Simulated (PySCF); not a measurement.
Cartesian coordinates (Å):
SMILES: B[C]F
```xyz
5

B     -0.5752    -0.0462     0.0002
C      0.8728    -0.4569     0.0069
F      1.9385     0.2727    -0.0023
H     -1.4102    -0.8931     0.0113
H     -0.8259     1.1235    -0.0160
```
Charge 0, spin multiplicity 3.

Q: Estimate the highest occupied spin orbital, dipole moment and total energy that PBE0-D3(BJ)/def2-TZVP (PySCF 2.14.0) returns for this input.

A: 
| Quantity | Value |
|---|---|
| highest occupied spin orbital | -7.66 eV |
| dipole moment | 0.11 D |
| total energy | -163.7441 Ha |
